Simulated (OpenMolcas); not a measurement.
An OpenMolcas run meant for Pa4+ (ANO-RCC-VQZP, DKH4; inactive shells 1s 2s 2p 3s 3p 3d 4s 4p 4d 4f 5s 5p 5d 6s 6p; intended active space 1 electron in 7 orbitals (5f)). One step of its input:

```
&RASSCF
FileOrb=start.orb
Symmetry=1
Spin=2
nActEl=1 0 0
Inactive=21 22
Ras2=0 7
CIRoot=7 7 1
SDav=7
CIMx=300
Iter=66 100
PrWF=0.3
OrbListing=Nothing
MaxOrb=0
Atom
>>> COPY $Project.JobIph JOB001
```

Lines from the output:

```
...
      Number of secondary orbitals             106
      Spin quantum number                      0.5
      State symmetry                             1
Orbital specifications:
      -----------------------

      Symmetry species                           1   2
                                                ag  au
      Frozen orbitals                            0   0
      Inactive orbitals                         21  22
      Active orbitals                            0   7
      RAS1 orbitals                              0   0
      RAS2 orbitals                              0   7
      RAS3 orbitals                              0   0
      Secondary orbitals                        51  55
      Deleted orbitals                           0   0
      Number of basis functions                 72  84
      Number of CSFs                             0
      Number of root(s) required                 7
 ************ ERROR ***********
  You can't ask for more roots
  than there are configurations
 ******************************
--- Stop Module: rasscf at  /rc=_RC_INPUT_ERROR_ ---
.####################.
.# User input error #.
.####################.
```

Q: What is wrong with the input?

A: The state symmetry names the wrong parity for these configurations.

The OpenMolcas run behind this lasted 0.26 s of wall time on one thread of AMD EPYC 9R45 (Zen 5). Launch command: `OMP_NUM_THREADS=1 MOLCAS_MEM=2252 MOLCAS_PROJECT=a pymolcas a.inp > a.log`. The host was shared, so the time is rough.
